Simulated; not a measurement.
Consider the formal exchange of groups at the Si–C bond: `C#C[SiH](OC)OC` + CH₃SH → `CO[SiH2]OC` + `C#CSC`.

Gas-phase electronic energies from the program, PBE0-D4/def2-TZVP geometries. CBS: MP2 limit from def2 TZ/QZ plus the TZ coupled-cluster correction, frozen cores. This one scheme is used for every species. Functionals use def2-TZVPP. One conformer a species, not always the lowest.

`C#C[SiH](OC)OC`:

Cartesian coordinates in Å:
```
C 0.066 2.090 -1.740
C 0.188 0.985 -1.270
Si 0.363 -0.700 -0.568
O -0.927 -0.984 0.388
C -2.271 -0.704 0.075
O 1.713 -0.820 0.322
C 2.012 0.003 1.430
H -0.036 3.066 -2.157
H 0.489 -1.686 -1.660
H -2.863 -0.820 0.983
H -2.654 -1.399 -0.680
H -2.391 0.319 -0.297
H 1.314 -0.178 2.252
H 3.023 -0.236 1.764
H 1.973 1.064 1.158
```

CH₃SH:

Cartesian coordinates in Å:
```
C 0.226 0.163 -0.405
S -1.004 -0.786 0.517
H 0.118 1.233 -0.231
H 0.036 -0.038 -1.459
H 1.239 -0.158 -0.167
H -0.614 -0.414 1.745
```

`CO[SiH2]OC`:

Cartesian coordinates in Å:
```
C -0.870 -1.674 1.003
O 0.159 -1.384 0.084
Si 0.004 -0.300 -1.132
O -0.157 1.244 -0.615
C 0.866 1.953 0.047
H -1.834 -1.816 0.499
H -0.615 -2.597 1.526
H -0.980 -0.873 1.740
H 1.249 -0.454 -1.923
H -1.234 -0.562 -1.904
H 0.608 3.013 0.042
H 1.834 1.828 -0.454
H 0.969 1.622 1.086
```

`C#CSC`:

Cartesian coordinates in Å:
```
C -1.734 0.321 -1.436
C -0.970 -0.337 -0.775
S 0.056 -1.311 0.119
C 1.101 -0.065 0.905
H -2.407 0.903 -2.019
H 1.636 0.513 0.152
H 0.504 0.590 1.537
H 1.814 -0.616 1.519
```

```json
{"level": "ωB97X-V", "ΔE (eV)": "0.71"}
{"level": "r2SCAN", "ΔE (eV)": "0.66"}
{"level": "PBE0", "ΔE (eV)": "0.63"}
{"level": "MP2/def2-TZVPP", "ΔE (eV)": "0.73"}
{"level": "CCSD(T)/def2-TZVPP", "ΔE (eV)": "0.77"}
{"level": "MP2/def2-QZVPP", "ΔE (eV)": "0.73"}
{"level": "MP2/CBS(def2)", "ΔE (eV)": "0.73"}
{"level": "CCSD/CBS(def2)", "ΔE (eV)": "0.79"}
```

Q: What does CCSD(T)/CBS give? (Best estimate.)

A: The calculation gave: +0.77 eV. The listed levels differ from it by -0.06, -0.11, -0.14, -0.04, 0.00, -0.04, -0.04, 0.02 eV.

Largest T1 diagnostic among the species: 0.012.

In def2-TZVPP, CCSD(T) changes the Hartree–Fock value by −0.05 eV (the triples alone add −0.02 eV) and MP2 changes it by −0.09 eV. From PBE to PBE0 (25 % exact exchange), in def2-TZVPP and without D4, ΔE moves by +0.07 eV.

CCSD(T)/CBS has its own doubt, a few kJ/mol and more with outer-core shells, so smaller differences from it don't rank the levels.

Wall-clock times of runs on species here (6 to 15 atoms): PBE0-D4/def2-TZVPP single point (4 runs), 0.35 to 3.6 s each on 2 to 4 threads, plus one NVIDIA H100 GPU for one of the runs; CCSD(T)/def2-QZVPP single point, 14 s on 4 threads; PBE0-D4/def2-TZVP relaxation (4 runs), 2.7 to 53 s each on 2 to 4 threads, plus one NVIDIA H100 GPU for one of the runs; PBE0-D4/def2-TZVP vibrational analysis (3 runs), 7.5 s to 3.4 min each on 2 to 4 threads. They ran on various AMD EPYC, Arm Neoverse and Intel Xeon processors. The hosts and some GPUs were shared, so the times are rough. The program was a development build.
